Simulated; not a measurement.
The same redistribution along the group B, Al, In.

Isolated molecules relaxed with PBE0-D4/def2-TZVP; ΔE leaves out vibrations. CCSD(T)/CBS adds triple-zeta CCSD(T) − MP2 to the extrapolated MP2 energy (def2 sets, frozen cores). This one scheme is used for every species. Functionals use def2-TZVPP. def2 core potentials past Kr. For In outer-core shells are correlated without core-valence functions, which leaves a few kJ/mol of doubt a bond. Scalar relativity is left out up to krypton. One conformer a species, not always the lowest.

```
                                                                                              reaction  ωB97M-V (kJ/mol)  PBE-D4 (kJ/mol)
             `[SiH3]N([SiH3])B(Cl)Cl` + `[F][Zn][Cl]` → boron trichloride + `[F][Zn][N]([SiH3])[SiH3]`               130              117
`[SiH3][N]([SiH3])[Al]([Cl])[Cl]` + `[F][Zn][Cl]` → aluminium trichloride + `[F][Zn][N]([SiH3])[SiH3]`                39               32
 `[SiH3][N]([SiH3])[In]([Cl])[Cl]` + `[F][Zn][Cl]` → `[Cl][In]([Cl])[Cl]` + `[F][Zn][N]([SiH3])[SiH3]`                 7                3
```

Question: Give the CCSD(T)/CBS values in the same order. (Estimate.)

Answer: Computed: 131, 39, 19 kJ/mol.

Largest T1 diagnostic: 0.016, for `[F][Zn][Cl]`.

Wall-clock times of runs on species here: PBE0-D4/def2-TZVP vibrational analysis (8 runs), 11 s to 5 min each. They ran on 2 to 4 threads of various AMD EPYC, Arm Neoverse and Intel Xeon processors (where recorded), plus one NVIDIA H100 GPU for one of the runs. Some shared hosts and GPUs; development build.
